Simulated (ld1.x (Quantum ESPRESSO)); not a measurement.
# PBE ultrasoft dataset for Pm, fully relativistic all-electron reference.

- Element: promethium
- Generator: ld1.x (Quantum ESPRESSO) 7.5
- Type: ultrasoft
- Functional: PBE
- Relativity: fully relativistic
- Frozen core: [Kr] 4d10
- Valence charge: 15
- Reference configuration: 4f5 5s2 5p6 5d0 6s2 6p0
- Partial waves: 5s (bound): rcut 1.85, rcutus 2.25 bohr; 6s (bound): rcut 1.85, rcutus 2.25 bohr; 5p (bound): rcut 2.25, rcutus 2.75 bohr; 6p (bound, empty): rcut 2.25, rcutus 2.75 bohr; 5d (bound, empty): rcut 3.90, rcutus 4.55 bohr; 5d channel at 0.55 Ry: rcut 3.90, rcutus 4.55 bohr; 4f (bound): rcut 0.65, rcutus 0.90 bohr; 4f channel at 0.55 Ry: rcut 0.65, rcutus 0.90 bohr
- Local potential: all-electron potential smoothed inside 1.90 bohr (lloc = -1)
- Core correction: a·sin(br)/r model core, default radius (core density twice the valence density)
- Augmentation charge: PSQ, radius 0.55 bohr

Open shells are filled in proportion to 2j + 1 (rel_dist='average').

**Question.** Does the generator finish with these settings?

**Answer.** No. ld1.x (Quantum ESPRESSO) 7.5 stopped with "find_q: too many iterations": no Bessel wave vectors were found that match the logarithmic derivative at the chosen radius.

The run behind this lasted 0.28 s of wall time on one thread (processor not recorded).
